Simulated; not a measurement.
Values are calculated unless marked as measured or tabulated.
Q: Species: the nobelium ion No2+. Configuration: [Rn] 5f14. Level of theory: Dirac Kohn-Sham, BLYP, spin-unpolarised, spherical densities, finite nucleus; Fermi nuclear charge, rms radius 5.9 fm (estimated from 0.836 A^(1/3) + 0.57 fm) (a radial shooting solver on a logarithmic mesh with Libxc functionals). Some entries of the table are withheld. Estimate them.

| orbital | occ. | eigenvalue (hartree) | <r> (bohr) | <r^2> (bohr^2) |
|---|---|---|---|---|
| 1s1/2 | 2 | -5493.795 | 0.01162 | 0.0001930 |
| 2s1/2 | 2 | -1069.142 | 0.04784 | 0.002789 |
| 2p1/2 | 2 | -1036.628 | 0.03804 | 0.001866 |
| 2p3/2 | 4 | -798.2169 | 0.04973 | 0.003019 |
| 3s1/2 | 2 | -278.6906 | 0.1253 | 0.01816 |
| 3p1/2 | 2 | (1) | 0.1168 | 0.01609 |
| 3p3/2 | 4 | (2) | 0.1377 | 0.02209 |
| 3d3/2 | 4 | -182.8589 | 0.1180 | 0.01635 |
| 3d5/2 | 6 | -172.1975 | 0.1240 | 0.01792 |
| 4s1/2 | 2 | -75.32912 | 0.2700 | 0.08252 |
| 4p1/2 | 2 | -68.11051 | 0.2666 | 0.08109 |
| 4p3/2 | 4 | -52.66640 | 0.3060 | 0.1064 |
| 4d3/2 | 4 | -41.29266 | 0.2991 | 0.1031 |
| 4d5/2 | 6 | -38.58407 | 0.3103 | 0.1107 |
| 4f5/2 | 6 | -23.59337 | (3) | 0.09902 |
| 4f7/2 | 8 | -22.83206 | (4) | 0.1025 |
| 5s1/2 | 2 | -17.79271 | (5) | 0.3339 |
| 5p1/2 | 2 | -14.76268 | 0.5610 | 0.3539 |
| 5p3/2 | 4 | -10.69141 | 0.6438 | 0.4656 |
| 5d3/2 | 4 | -6.26305 | 0.7007 | 0.5580 |
| 5d5/2 | 6 | -5.66612 | 0.7289 | 0.6039 |
| 6s1/2 | 2 | (6) | 1.209 | 1.637 |
| 6p1/2 | 2 | -1.97057 | 1.346 | 2.045 |
| 6p3/2 | 4 | -1.36134 | 1.638 | 3.036 |
| 5f5/2 | 6 | -0.80359 | 1.032 | 1.315 |
| 5f7/2 | 8 | -0.71751 | 1.075 | 1.438 |

A: 
(1) 3p1/2 eigenvalue (hartree): -263.3616
(2) 3p3/2 eigenvalue (hartree): -206.9679
(3) 4f5/2 <r> (bohr): 0.2921
(4) 4f7/2 <r> (bohr): 0.2974
(5) 5s1/2 <r> (bohr): 0.5462
(6) 6s1/2 eigenvalue (hartree): -2.87628

Time and hardware: the calculation behind this took 0.19 s of wall time on one thread (processor not recorded).
